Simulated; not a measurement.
All-electron atom: the uranium ion U3+ in [Hg] 5f3 6p5.75 6f0.25 (fractional occupations, a model configuration). All-electron calculation, Dirac Kohn-Sham, exchange-only LDA, spin-unpolarised, spherical densities, finite nucleus; open shells fill j = l - 1/2 first; Fermi nuclear charge, rms radius 5.8571 fm. Program: a radial shooting solver on a logarithmic mesh with Libxc functionals.

Unscreened Slater integrals over Kohn-Sham orbitals (cm^-1). Large and small components are both included. Empty in this configuration: 5f7/2.

F0(6f5/2,6f5/2): 37766
F2(6f5/2,6f5/2): 20496
F4(6f5/2,6f5/2): 13814
F0(6f5/2,5f5/2): 48982
F2(6f5/2,5f5/2): 8296.1
F4(6f5/2,5f5/2): 3471.2
G0(6f5/2,5f5/2): 2625.0
G2(6f5/2,5f5/2): 2867.6
G4(6f5/2,5f5/2): 2192.2
F0(6f5/2,6p3/2): 47713
F2(6f5/2,6p3/2): 10483
G2(6f5/2,6p3/2): 1761.1
G4(6f5/2,6p3/2): 1506.6
F0(6f5/2,6p1/2): 48230
G2(6f5/2,6p1/2): 1250.9
F0(6f5/2,5f7/2): 48888
F2(6f5/2,5f7/2): 8480.7
F4(6f5/2,5f7/2): 3556.9
G2(6f5/2,5f7/2): 2880.0
G4(6f5/2,5f7/2): 2212.9
G6(6f5/2,5f7/2): 1718.2
F0(5f5/2,5f5/2): 142860
F2(5f5/2,5f5/2): 70366
F4(5f5/2,5f5/2): 45543
F0(5f5/2,6p3/2): 118510
F2(5f5/2,6p3/2): 54062
G2(5f5/2,6p3/2): 37642
G4(5f5/2,6p3/2): 27561
F0(5f5/2,6p1/2): 128840
G2(5f5/2,6p1/2): 48191
F0(5f5/2,5f7/2): 141150
F2(5f5/2,5f7/2): 69452
F4(5f5/2,5f7/2): 44922
G2(5f5/2,5f7/2): 69384
G4(5f5/2,5f7/2): 44887
G6(5f5/2,5f7/2): 32779
F0(6p3/2,6p3/2): 106940
F2(6p3/2,6p3/2): 58709
F0(6p3/2,6p1/2): 113100
G2(6p3/2,6p1/2): 58628
F0(6p3/2,5f7/2): 117640
F2(6p3/2,5f7/2): 54299
G2(6p3/2,5f7/2): 38690
G4(6p3/2,5f7/2): 28190
F0(6p1/2,6p1/2): 121060
F0(6p1/2,5f7/2): 127700
G4(6p1/2,5f7/2): 34971
F0(5f7/2,5f7/2): 139490
F2(5f7/2,5f7/2): 68612
F4(5f7/2,5f7/2): 44361
F6(5f7/2,5f7/2): 32386

The calculation behind this took 0.26 s on one thread of Arm Neoverse N1. The host was shared with other jobs.
